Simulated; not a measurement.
One group Y is varied and pulled off as a radical: Y-Bi(OH)2. All species are isolated molecules in the gas phase. Each species was relaxed from one start; no search for lower structures was made at this level. In the def2 sets, heavy atoms carry core potentials. Strings in code marks are SMILES.

These are B3LYP-D3(BJ)/def2-TZVP // PBE0-D3(BJ)/def2-SVP run with values and carry that method's errors. All candidates: neutral, multiplicity 1. B3LYP has the VWN-RPA correlation part, as in Gaussian.

```
Quantity                                   Value
--------------------------------------  --------
HOMO                                    -7.62 eV
vertical ionisation energy (Delta-SCF)   9.75 eV
HOMO–LUMO gap                            6.13 eV
```

Identify which member has these values.
(A) `[OH][Bi]([OH])[CH2]C(F)(F)F`
(B) `C[CH](C)[Bi]([OH])[OH]`
(C) `[OH][Bi]([OH])[c]1ccccc1`
(D) `C[C](C)(C)[Bi]([OH])[OH]`

A, `[OH][Bi]([OH])[CH2]C(F)(F)F`. The others give `C[CH](C)[Bi]([OH])[OH]`: -6.76 eV, 8.76 eV, 5.64 eV; `C[C](C)(C)[Bi]([OH])[OH]`: -6.43 eV, 8.35 eV, 5.30 eV; `[OH][Bi]([OH])[c]1ccccc1`: -7.40 eV, 9.24 eV, 6.01 eV
